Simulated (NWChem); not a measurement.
```csv
,SMILES,formula,geometry optimised at
A,[OH][Pb][Br],"PbHOBr, singlet",PBE0/def2-SVP
B,[AlH2][Br],AlH2Br,B3LYP/6-31G* (spherical d)
C,[Br][AlH][F],AlHBrF,B3LYP/6-31G* (spherical d)
D,[OH][Pb][I],"PbHOI, singlet",PBE0/def2-SVP
```

**Question.** Rank by vertical ionisation energy (ΔSCF), lowest first, as NWChem gives it at PBE/def2-SVP; def2 core potentials past Kr. Flexible species stand in one conformer each, which need not be the lowest.

**Answer.** D (8.80 eV), A (9.19 eV), B (10.15 eV), C (10.98 eV)
